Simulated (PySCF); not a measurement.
C5H9F, SMILES C[C@H](F)C1CC1. Atoms are numbered in the order given.

```xyz
15

C      1.8791     0.5733     0.4231
C      0.6190    -0.2716     0.3975
F      0.9678    -1.5685     0.0153
C     -0.4359     0.2491    -0.5405
C     -1.8638    -0.1953    -0.3798
C     -1.4734     1.2162    -0.0278
H      2.6273     0.1312     1.0979
H      2.3157     0.6349    -0.5861
H      1.6518     1.5938     0.7671
H      0.1912    -0.3451     1.4152
H     -0.0763     0.4032    -1.5642
H     -2.0889    -0.8870     0.4373
H     -2.4544    -0.3634    -1.2839
H     -1.4375     1.4902     1.0312
H     -1.7900     2.0286    -0.6869
```

Geometry: B3LYP-D3(BJ)/def2-SVP. The structure was generated by enumeration; whether it is a known compound was not checked. Other conformers were not sampled.

Level of theory: HF/def2-TZVP in PySCF.

Atomic charges (e):

| atom | IAO | meta-Löwdin | Löwdin | Mulliken |
|---|---|---|---|---|
| C1 | -0.37 | -0.29 | -0.26 | -0.34 |
| C2 | 0.27 | 0.29 | … | 0.24 |
| F3 | -0.40 | -0.39 | 0.04 | -0.32 |
| C4 | -0.13 | -0.09 | -0.20 | -0.04 |
| C5 | -0.26 | -0.20 | … | -0.22 |
| C6 | -0.26 | -0.21 | … | -0.27 |
| H7 | 0.13 | 0.10 | 0.12 | 0.12 |
| H8 | 0.13 | 0.10 | 0.12 | 0.11 |
| H9 | 0.13 | 0.10 | 0.12 | 0.11 |
| H10 | 0.11 | 0.08 | 0.13 | 0.05 |
| H11 | 0.13 | 0.10 | … | 0.10 |
| H12 | 0.13 | 0.10 | … | 0.12 |
| H13 | 0.14 | 0.11 | … | 0.11 |
| H14 | 0.13 | 0.10 | … | 0.11 |
| H15 | 0.14 | 0.11 | … | 0.11 |

Q: Complete the blanks. (Estimate from the structure and the level; the computed values follow.)

A: 
- C2, Löwdin: -0.30
- C5, Löwdin: -0.20
- C6, Löwdin: -0.21
- H11, Löwdin: 0.14
- H12, Löwdin: 0.13
- H13, Löwdin: 0.12
- H14, Löwdin: 0.12
- H15, Löwdin: 0.12

Computed Mayer and Wiberg (Löwdin basis) orders of the bonds:
```
bond    Mayer  Wiberg
------  -----  ------
C1–C2    0.99    1.25
C2–F3    0.90    1.53
C2–C4    1.00    1.16
C4–C5    0.94    1.21
C4–C6    0.95    1.21
C5–C6    0.98    1.27
C1–H7    0.99    0.91
C1–H8    0.98    0.90
C1–H9    0.98    0.90
C2–H10   0.98    0.83
C4–H11   0.96    0.82
C5–H12   0.98    0.88
C5–H13   0.98    0.88
C6–H14   0.97    0.88
C6–H15   0.97    0.88
```
